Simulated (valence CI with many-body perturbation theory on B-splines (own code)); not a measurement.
Values are calculated unless marked as measured or tabulated.
# Level structure of Mt LXXVII

Level of theory: valence CI with perturbative core correlation (CI+MBPT): five valence electrons over a frozen Dirac-Fock core [Ar] 3d10, a basis of 9 s, 9 p, 8 d, 6 f, 3 g, 1 h functions for each j, with the one-electron correlation potential Σ1 (screened to all orders), the two-electron term Σ2, the three-electron term Σ3, Breit, model QED; selected single and double excitations, second order for the rest (own B-spline code, finite nucleus).

The last digits are not significant, and no measured levels were compared; by estimate large intervals hold to a few tenths of a per cent, small ones and those within an open d or f shell to about a per cent. Among the levels kept, up to 600 cm⁻¹ of a level comes from second order outside the variational space, and about a tenth of that is noise between levels of different J, which matters for small intervals.

Levels 1 to 45 of 62, with energies above the lowest level, (4s^2 4p1/2^2 4p3/2) J=3/2. "Leading %" is the weight of the configuration and term that name the level; weights of strongly mixed levels are sums over their largest components and can fall short. In the jj column 3d3/2^4 stands for four electrons in 3d with j = 3/2.

```
No.  Configuration  Term    J  E (eV)  Leading %      g                      Leading jj
  1        4s2 4p3   2P°  3/2     0.0         49  1.326      4s^2 4p1/2^2 4p3/2 (100 %)
  2     4s2 4p2 4d    2D  3/2   286.6         43  0.782      4s^2 4p1/2^2 4d3/2 (100 %)
  3     4s2 4p2 4d    2D  5/2   448.7         36  1.190      4s^2 4p1/2^2 4d5/2 (100 %)
  4     4s2 4p2 4f   2F°  5/2   754.6         41  0.847       4s^2 4p1/2^2 4f5/2 (99 %)
  5        4s2 4p3   4S°  3/2   796.6         55  1.455      4s^2 4p1/2 4p3/2^2 (100 %)
  6        4s2 4p3   2D°  5/2   805.7         99  1.182       4s^2 4p1/2 4p3/2^2 (99 %)
  7     4s2 4p2 4f   2F°  7/2   806.9         38  1.132      4s^2 4p1/2^2 4f7/2 (100 %)
  8        4s2 4p3   2P°  1/2   817.2        100  0.645      4s^2 4p1/2 4p3/2^2 (100 %)
  9         4s 4p4    4P  5/2  1001.0         66  1.454       4s 4p1/2^2 4p3/2^2 (97 %)
 10         4s 4p4    2S  1/2  1027.5         62  2.001       4s 4p1/2^2 4p3/2^2 (94 %)
 11         4s 4p4    2P  3/2  1029.0         47  1.177       4s 4p1/2^2 4p3/2^2 (89 %)
 12     4s2 4p2 4d    4F  5/2  1080.8         46  0.958   4s^2 4p1/2 4p3/2 4d3/2 (99 %)
 13     4s2 4p2 4d    4F  3/2  1082.7         40  0.885   4s^2 4p1/2 4p3/2 4d3/2 (98 %)
 14     4s2 4p2 4d    4D  1/2  1082.7         80  0.190   4s^2 4p1/2 4p3/2 4d3/2 (99 %)
 15     4s2 4p2 4d    2G  7/2  1090.2         57  1.005   4s^2 4p1/2 4p3/2 4d3/2 (99 %)
 16     4s2 4p2 4d    2D  5/2  1116.2         38  1.135   4s^2 4p1/2 4p3/2 4d3/2 (98 %)
 17     4s2 4p2 4d    2D  3/2  1120.6         36  1.183   4s^2 4p1/2 4p3/2 4d3/2 (91 %)
 18     4s2 4p2 4d    2P  1/2  1121.8         39  1.668   4s^2 4p1/2 4p3/2 4d3/2 (95 %)
 19     4s2 4p2 4d    4D  7/2  1229.2         49  1.303  4s^2 4p1/2 4p3/2 4d5/2 (100 %)
 20     4s2 4p2 4d    2G  9/2  1239.2         65  1.174  4s^2 4p1/2 4p3/2 4d5/2 (100 %)
 21     4s2 4p2 4d    2P  3/2  1241.9         48  1.317   4s^2 4p1/2 4p3/2 4d5/2 (99 %)
 22     4s2 4p2 4d    2F  5/2  1245.2         39  1.101   4s^2 4p1/2 4p3/2 4d5/2 (99 %)
 23     4s2 4p2 4d    4P  5/2  1260.2         42  1.295   4s^2 4p1/2 4p3/2 4d5/2 (98 %)
 24     4s2 4p2 4d    2F  7/2  1263.7         68  1.134   4s^2 4p1/2 4p3/2 4d5/2 (99 %)
 25     4s2 4p2 4d    2D  3/2  1268.2         60  0.936   4s^2 4p1/2 4p3/2 4d5/2 (99 %)
 26     4s2 4p2 4d    2P  1/2  1270.0         55  1.217   4s^2 4p1/2 4p3/2 4d5/2 (99 %)
 27      4s 4p3 4d   4D°  5/2  1284.4         29  1.234   4s 4p1/2^2 4p3/2 4d3/2 (98 %)
 28      4s 4p3 4d   4D°  3/2  1285.2         30  1.236   4s 4p1/2^2 4p3/2 4d3/2 (98 %)
 29      4s 4p3 4d   4P°  1/2  1286.0         48  2.265   4s 4p1/2^2 4p3/2 4d3/2 (99 %)
 30      4s 4p3 4d   2F°  7/2  1294.0         27  1.209   4s 4p1/2^2 4p3/2 4d3/2 (98 %)
 31      4s 4p3 4d   2D°  3/2  1309.7         34  1.005   4s 4p1/2^2 4p3/2 4d3/2 (93 %)
 32      4s 4p3 4d   2F°  5/2  1317.1         36  0.925   4s 4p1/2^2 4p3/2 4d3/2 (96 %)
 33      4s 4p3 4d   4D°  1/2  1318.6         44  0.540   4s 4p1/2^2 4p3/2 4d3/2 (95 %)
 34     4s2 4p 4d2   4G°  5/2  1374.3         48  0.758       4s^2 4p1/2 4d3/2^2 (95 %)
 35     4s2 4p 4d2   2P°  1/2  1406.7         47  0.641       4s^2 4p1/2 4d3/2^2 (95 %)
 36     4s2 4p 4d2   2D°  3/2  1414.4         40  0.805       4s^2 4p1/2 4d3/2^2 (93 %)
 37      4s 4p3 4d   4F°  9/2  1430.2         51  1.326   4s 4p1/2^2 4p3/2 4d5/2 (99 %)
 38      4s 4p3 4d   2D°  5/2  1447.0         29  1.360   4s 4p1/2^2 4p3/2 4d5/2 (98 %)
 39      4s 4p3 4d   4D°  7/2  1455.0         31  1.256   4s 4p1/2^2 4p3/2 4d5/2 (96 %)
 40      4s 4p3 4d   2D°  3/2  1457.8         37  1.110   4s 4p1/2^2 4p3/2 4d5/2 (96 %)
 41      4s 4p3 4d   4D°  7/2  1465.7         33  1.208   4s 4p1/2^2 4p3/2 4d5/2 (93 %)
 42      4s 4p3 4d   2P°  1/2  1475.8         50  0.730   4s 4p1/2^2 4p3/2 4d5/2 (98 %)
 43      4s 4p3 4d   2P°  3/2  1479.3         32  1.326   4s 4p1/2^2 4p3/2 4d5/2 (93 %)
 44      4s 4p3 4d   2D°  5/2  1483.5         35  1.105   4s 4p1/2^2 4p3/2 4d5/2 (93 %)
 45     4s2 4p 4d2   4G°  7/2  1525.5         43  1.001   4s^2 4p1/2 4d3/2 4d5/2 (84 %)
```

The ionisation energy to 4s2 4p2 3P_0 of the next ion comes out as 6128.7 eV (NIST: 6130 ± 110 eV (theoretical)). All 62 levels together are meant to be complete up to 1589.6 eV.

Time and hardware: the run behind this took 6.3 min on one thread of Intel Xeon Platinum 8375C (Ice Lake). The host was shared with other jobs, which can slow a run.
